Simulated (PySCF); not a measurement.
# What settings do to a single point of Eu(HCS2)3

The sound run of Eu(HCS2)3 (singlet in the valence; each metal's 4f electrons, 6 of them, lie in its core potential, out of spins and levels) uses PySCF 2.14.0, RKS r2SCAN, Eu lcecp-1-SVP with ECP52, S def2-SVP, C def2-SVP, H def2-SVP; non-relativistic Hamiltonian with scalar-relativistic core potentials where named; density fitting; no spin-orbit coupling, grid (50, 194), threshold 1e-8 Eh and 55 cycles, at the relaxed geometry:

```xyz
13

Eu    0.0000    0.0000    0.0000
S     2.3799   -0.5840    1.4209
S     2.3799    0.5840   -1.4209
C     3.1022    0.0000    0.0000
H     4.2059    0.0000    0.0000
S    -0.6842    2.3531    1.4209
S    -1.6957    1.7691   -1.4209
C    -1.5511    2.6866    0.0000
H    -2.1029    3.6424    0.0000
S    -1.6957   -1.7691    1.4209
S    -0.6842   -2.3531   -1.4209
C    -1.5511   -2.6866    0.0000
H    -2.1030   -3.6424    0.0000
```

There Eu1 has a Mulliken charge of 1.16 e and the dipole about the centre of mass is 0.00 D. Each run below changes one thing and starts from free metal ions and neutral atoms unless it says otherwise; with 55 cycles, smearing, a level shift and second-order steps follow where DIIS fails, and their cycles count. Energy shifts count from the sound run. On f atoms grids over 110 angular points are at least (60, 302).

```json
{"change": "all coordinates × 1.12", "outcome": "converged", "cycles": "11", "energy shift (eV)": "5.23", "largest force component (eV/Å)": "4.01", "charge on Eu1 (e)": "1.19", "dipole about the centre of mass (D)": "0.00"}
{"change": "threshold 1e-05", "outcome": "converged", "cycles": "7", "energy shift (eV)": "0.0000", "largest force component (eV/Å)": "0.01", "charge on Eu1 (e)": "1.16", "dipole about the centre of mass (D)": "0.00"}
{"change": "spin (2S) set to 3, limit 77 cycles", "outcome": "refused", "cycles": "–", "energy shift (eV)": "–", "largest force component (eV/Å)": "–", "charge on Eu1 (e)": "–", "dipole about the centre of mass (D)": "–"}
{"change": "start from a density of up to 30 smeared cycles (not counted)", "outcome": "converged", "cycles": "8", "energy shift (eV)": "0.0000", "largest force component (eV/Å)": "0.01", "charge on Eu1 (e)": "1.16", "dipole about the centre of mass (D)": "0.00"}
```

How does the run with this change end: cycle limit 5?

outcome not converged, cycles 5.

Forces carry noise of the integration grid, about 0.01 to 0.03 eV/Å.

No frequency check is given that shows the relaxed geometry to be a minimum. An lcecp potential fixes the number of 4f electrons, so in runs with it no electron can move into or out of that shell.

Run times: 6 of the runs behind this (PySCF; inputs of 13 atoms; 1 unconverged or failed) lasted 8.8 s to 5.5 min of wall time each (median 28 s), on 4 threads of Arm Neoverse V1. The hosts were shared, so the times are rough.
